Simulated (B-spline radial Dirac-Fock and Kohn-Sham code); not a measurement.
Level of theory: independent-particle rates on relativistic LDA orbitals of the hole state (multipoles up to L = 3, Coulomb Auger matrix elements, transition energies from Dirac-Fock); a radial finite-basis atomic code. Free neutral atoms.

**Question.** Order these holes by natural width, smallest first.
A. Mt M4 (3d3/2)
B. U M5 (3d5/2)
C. Tm M5 (3d5/2)
D. Si L2 (2p1/2)
E. Th K (1s)

**Answer.** D (0.0189 eV), C (1.40 eV), B (3.70 eV), A (6.18 eV), E (85.1 eV).

Values without a named source are computed, but for edge energies of neutral atoms, which are taken from tables.
